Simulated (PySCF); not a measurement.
Screening by computed properties: pick the candidate that meets the target.

Species are written as SMILES; each is one conformer at its optimised geometry, gas phase, non-relativistic unless stated; the electronic structure was computed with PySCF and density fitting.

The conformers computed, where there is a choice (atom-mapped SMILES and torsion angles):
- `[F:1][C:2]([F:3])([F:4])[C:5](=[PH:6])[C:7]([F:8])([F:9])[F:10]`: F1–C2–C5–P6 105°, C2–C5–C7–F8 -76°
- `[CH3:1][CH2:2][P@@+:3]1([CH3:4])[CH:5]=[C:6]1[CH3:7]`: C1–C2–P3–C4 -176°
- `[CH3:1][O:2][c:3]1[cH:4][n:5][n:6][cH:7][n:8]1`: C1–O2–C3–C4 180°

(1) Wanted: dipole moment between 2.5 D and 3 D (wB97X-D/def2-SVPD) and smallest rotational constant below 1 GHz (GFN2-xTB), at GFN2-xTB geometries. Which candidate meets both?
A. `CC1=C(C)PC=C1`
B. `[C@@H]1(C#C)C=N1`
C. `C#CCC#N`
D. `FC(F)(F)C(=P)C(F)(F)F`
E. `C1CCSCC1`
F. `CC#CC#N`
G. `C(C=C=C)#N`

(2) Wanted: static isotropic polarisability below 50 au (wB97X-D/def2-SVPD) and HOMO energy below -9.5 eV (wB97X-D/def2-SVPD), at GFN2-xTB geometries. Which candidate meets both?
A. `N#CCC#C`
B. `CC[P@@+]1(C)C=C1C`
C. `Cc1cc[pH]c1C`
D. `C(=C)=CC#N`
E. `COC1=NC=NN=C1`
F. `FC(F)(F)C(=P)C(F)(F)F`

(3) Wanted: lowest triplet excitation (Tamm–Dancoff) between 4.2 eV and 4.6 eV (TDA wB97X-D/def2-SVPD) and HOMO–LUMO gap below 11 eV (wB97X-D/def2-SVPD), at GFN2-xTB geometries. Which candidate meets both?
A. `CC#CC#N`
B. `C1=C(C)[P@@+]1(C)CC`
C. `C=C=CC#N`
D. `C#CCC#N`
E. `c1[pH]c(c(c1)C)C`

(4) Wanted: electronic spatial extent ⟨r²⟩ about the centre of nuclear charge between 450 bohr² and 700 bohr² (wB97X-D/def2-SVPD) and lowest singlet excitation below 5.5 eV (TDDFT wB97X-D/def2-SVPD), at GFN2-xTB geometries. Which candidate meets both?
A. `CC[P@@+]1(C)C=C1C`
B. `COc1cnncn1`
C. `C(#C)CC#N`
D. `C#C[C@@H]1C=N1`
E. `C(#N)C=C=C`
F. `CC#CC#N`
G. `CC1=C(C)PC=C1`

## Answers

(1) D. Computed values:
| species | dipole moment | smallest rotational constant |
| --- | --- | --- |
| CC1=C(C)PC=C1 | 1.36 D | 1.350 GHz |
| C1CCSCC1 | 2.01 D | 1.946 GHz |
| [C@@H]1(C#C)C=N1 | 2.27 D | 3.468 GHz |
| FC(F)(F)C(=P)C(F)(F)F | 2.72 D | 0.776 GHz |
| C#CCC#N | 3.72 D | 2.699 GHz |
| C(C=C=C)#N | 4.50 D | 2.538 GHz |
| CC#CC#N | 5.37 D | 2.099 GHz |

(2) A. Computed values:
| species | static isotropic polarisability | HOMO energy |
| --- | --- | --- |
| N#CCC#C | 47.5 au | -10.48 eV |
| C(=C)=CC#N | 54.6 au | -10.06 eV |
| FC(F)(F)C(=P)C(F)(F)F | 65.5 au | -11.06 eV |
| COC1=NC=NN=C1 | 69.5 au | -8.88 eV |
| CC[P@@+]1(C)C=C1C | 86.8 au | -14.80 eV |
| Cc1cc[pH]c1C | 92.8 au | -8.06 eV |

(3) A. Computed values:
| species | lowest triplet excitation (Tamm–Dancoff) | HOMO–LUMO gap |
| --- | --- | --- |
| c1[pH]c(c(c1)C)C | 3.02 eV | 8.90 eV |
| C=C=CC#N | 4.11 eV | 10.41 eV |
| CC#CC#N | 4.32 eV | 10.85 eV |
| C1=C(C)[P@@+]1(C)CC | 4.90 eV | 11.48 eV |
| C#CCC#N | 5.60 eV | 12.28 eV |

(4) F. Computed values:
```
          species  electronic spatial extent ⟨r²⟩ about the centre of nuclear charge  lowest singlet excitation
   C#C[C@@H]1C=N1                                                          374 bohr²                    4.88 eV
        C(#C)CC#N                                                          433 bohr²                    6.73 eV
       C(#N)C=C=C                                                          462 bohr²                    5.71 eV
          CC#CC#N                                                          549 bohr²                    5.23 eV
       COc1cnncn1                                                          872 bohr²                    3.57 eV
    CC1=C(C)PC=C1                                                          912 bohr²                    4.64 eV
CC[P@@+]1(C)C=C1C                                                         1044 bohr²                    6.37 eV
```

Time and hardware: 9 timed runs behind this (TDDFT wB97X-D/def2-SVPD; inputs of 8 to 19 atoms) needed 6.3 s to 2.3 min of wall time each (median 34 s), on one thread of Arm Neoverse V1 (where recorded). Some hosts were shared with other jobs.
